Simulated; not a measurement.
```yaml
crystal:
  periodic: [false, false, false]
  atoms:
    - {symbol: Al, position_ang: [1.967004, -1.520881, -0.204774]}
    - {symbol: Al, position_ang: [-0.803834, -2.083954, 0.392641]}
    - {symbol: Al, position_ang: [2.082531, 1.352411, -0.263821]}
    - {symbol: Al, position_ang: [-2.439047, 0.090363, -0.218541]}
    - {symbol: Al, position_ang: [-0.636905, 2.158438, 0.286471]}
    - {symbol: As, position_ang: [3.170631, -0.158422, -1.634811]}
    - {symbol: As, position_ang: [-3.020265, -2.160851, -0.251879]}
    - {symbol: As, position_ang: [-2.829182, 2.376113, -0.403820]}
    - {symbol: As, position_ang: [1.135813, -3.111811, 1.212801]}
    - {symbol: As, position_ang: [1.373254, 3.058584, 1.085723]}
basis:
  gaussian: {orbitals: def2-TZVPD}
magnetization: {spin_polarized: true, initial_magnetization: 2}
hamiltonian: {xc: pbe0, dispersion: d4}
scf: {omitted_lower_state_checks: [starts]}
output: {orbitals: {seedname: orbitals}}
```

```sh
$ dft run in.yaml --threads 4 --pin off --events-out ev --progress --plain --max-ram 6963MiB
```

(1) Does this run fit into the memory that it is given?

## Answers

(1) No. It has 485 basis functions, and the program plans for 10 GiB where 7 GiB are given.

Time and hardware: the PBE0-D4/def2-TZVPD single point behind this (10 atoms in its input) lasted 9 s of wall time on 4 threads of Intel Xeon Platinum 8488C. The host was shared, and the program was a development build.
